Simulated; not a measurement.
Consider the formal exchange of groups at a C–N bond: `C=NC(C)=S` + `F[SiH2]Cl` → `CC(=S)[SiH](F)Cl` + `C=N`.

Isolated molecules relaxed with PBE0-D4/def2-TZVP; ΔE leaves out vibrations. CCSD(T)/CBS is the MP2 limit (def2-TZVPP, def2-QZVPP) plus CCSD(T) − MP2 in def2-TZVPP, frozen cores. This one scheme is used for every species. Functionals use def2-TZVPP. One conformer a species, not always the lowest.

```tsv
level	ΔE (kcal/mol)
B97M-V	0.0
r2SCAN0-D4	-0.1
PBE0	0.2
SCS-MP2/def2-QZVPP	-2.2
```

Question: What does CCSD(T)/CBS give? (An estimate is asked.)

Answer: the program gave: -2.9 kcal/mol. The listed levels differ from it by 2.9, 2.8, 3.1, 0.7 kcal/mol.

Question: What do rigid-rotor, harmonic-oscillator terms from PBE0-D4/def2-TZVP frequencies (298.15 K, 1 bar) make of the CCSD(T)/CBS value? (An estimate is asked.)

Answer: The calculation gave: ΔZPE = +0.6 kcal/mol, ΔH = -1.7 kcal/mol, ΔS = 8 J/(mol·K), ΔG = -2.2 kcal/mol. Modes under 50 cm⁻¹ make the entropy rough.

Largest T1 diagnostic among the species: 0.017.

At CCSD(T), def2-SVP lies +2.9 kcal/mol from the extrapolated value and def2-TZVPP +0.3 kcal/mol. Leaving LDA and LC-ωPBE aside and taking each functional with its dispersion term where it has one, the values, not all of them listed here, spread over 2.8 kcal/mol, from ωB97M-V to r2SCAN-D4. LDA lies +2.1 kcal/mol from PBE without D4. The D4 term adds −1.3 kcal/mol with B3LYP and −0.8 kcal/mol with PBE0; it sums over pairs of atoms, weighted by their polarisabilities, and B3LYP, whose exchange is more repulsive, gets the larger term.

B3LYP here is the variant with VWN-RPA as its local correlation; programs differ in this.

CCSD(T)/CBS has its own doubt, a few kJ/mol and more with outer-core shells, so smaller differences from it don't rank the levels.

Wall times of runs on species here (5 to 10 atoms): LC-wPBE/def2-TZVPP single point (3 runs), 1.5 to 11 s each on 2 to 4 threads; r2SCAN-D4/def2-TZVPP single point (4 runs), 2.2 to 16 s each on 2 to 4 threads; CCSD(T)/def2-QZVPP single point (2 runs), 14 to 21 s each on 2 threads, plus one NVIDIA H100 GPU for one of the runs; PBE0-D4/def2-TZVP vibrational analysis (4 runs), 11 s to 8 min each on 2 to 4 threads. The processor was AMD EPYC 7R13 (where recorded). Some hosts and some GPUs were shared, and the program was a development build.
